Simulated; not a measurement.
Total energies of Cu(CNMe)F (C₂H₃CuFN) from the program at PBE0-D4/def2-TZVPD, gas phase (1 Eh = 27.2114 eV = 2625.5 kJ/mol). The reference geometry is relaxed at PBE-D4/def2-SVP.

```
atom   x (Å)   y (Å)   z (Å)
 Cu1  -0.427   1.202   2.380
  C2  -0.145   0.412   0.817
  N3   0.042  -0.110  -0.229
  C4   0.263  -0.742  -1.468
  H5   1.301  -1.131  -1.523
  H6   0.111  -0.025  -2.300
  H7  -0.439  -1.591  -1.600
  F8  -0.706   1.984   3.923
```

```tsv
state	geometry	energy (Eh)
charge 0 singlet	reference	-1872.75959
charge -1 doublet	reference	-1872.74570
free Cu atom (doublet)	–	-1640.24421
free C atom (triplet)	–	-37.80543
free N atom (quartet)	–	-54.54388
free H atom (doublet)	–	-0.50104
free F atom (doublet)	–	-99.67703
```

Question: Work out the vertical electron affinity, to the doublet.

Answer: E(charge 0 singlet) − E(charge -1 doublet) = -1872.75959 − (-1872.74570) = -0.01389 Eh = -0.38 eV; negative, so the extra electron isn't bound.

Question: What is the binding energy per atom against free atoms?

Answer: Atoms: 1 × (-1640.24421) + 2 × (-37.80543) + 1 × (-54.54388) + 3 × (-0.50104) + 1 × (-99.67703) = -1871.57910 Eh. Binding: -1871.57910 − (-1872.75959) = 1.18049 Eh = 32.12 eV, or 4.02 eV for each of 8 atoms (no zero-point energy, no counterpoise term).

At PBE0-D4/def2-TZVPD the highest occupied level of the charge -1 doublet lies above zero (up to 1.66 eV). By energy differences it is unbound by 0.38 eV (vertical, to the charge 0 singlet, at PBE0-D4/def2-TZVPD) and held by the finite basis.

Timing: of two timed runs behind this (PBE0-D4/def2-TZVPD single point; inputs of 8 atoms), the shorter needed 3 s of wall time and the longer 46 s, on 4 threads of Arm Neoverse V1. Launch command: `dft run in.yaml --threads 4 --pin off --events-out ev --progress --plain --max-ram 3916MiB`. The hosts were shared, and the program was a development build.
